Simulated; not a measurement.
The same ligand exchange along the group C, Si, Ge.

Gas-phase electronic energies from the program, PBE0-D4/def2-TZVP geometries. CBS: MP2 limit from def2 TZ/QZ plus the TZ coupled-cluster correction, frozen cores. This one scheme is used for every species. DFT in def2-TZVPP. For Ge outer-core shells are correlated without core-valence functions, which leaves a few kJ/mol of doubt a bond. Scalar relativity is left out up to krypton. Each species was taken in one conformer, which may not be the lowest.

```tsv
reaction	ωB97M-V (kJ/mol)	PBE-D4 (kJ/mol)	CCSD(T)/CBS(def2) (kJ/mol)
`COCF` + NH₃ → `NCF` + CH₃OH	1	-2	1
`F[SiH2]O[SiH3]` + NH₃ → `N[SiH2]F` + `O[SiH3]`	56	50	60
`[F][GeH2][O][GeH3]` + NH₃ → `[NH2][GeH2][F]` + `[OH][GeH3]`	32	28	34
```

Largest T1 diagnostic: 0.012, for `[F][GeH2][O][GeH3]`.

Wall-clock times of runs on species here: PBE0-D4/def2-TZVP vibrational analysis (9 runs), 7.5 s to 2.1 min each. They ran on 2 to 4 threads of various AMD EPYC, Arm Neoverse and Intel Xeon processors (where recorded). Some shared hosts; development build.
